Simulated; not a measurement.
Input:

Input:
```yaml
crystal:
  periodic: [false, false, false]
  atoms:
    - {symbol: Si, position_ang: [0.07359961, -0.04471774, -1.08697462]}
    - {symbol: Br, position_ang: [-0.03302217, 0.05093502, 1.04915164]}
basis:
  gaussian:
    orbitals: def2-TZVP
hamiltonian:
  xc: b3lyp
  dispersion: d3bj
total_charge: 1
relax: {f_tol: 0.002, max_steps: 150}
```

Q: Which total energy does the run end on?

A: -2863.40745 Eh (B3LYP-D3(BJ)/def2-TZVP). The basis has 85 functions.
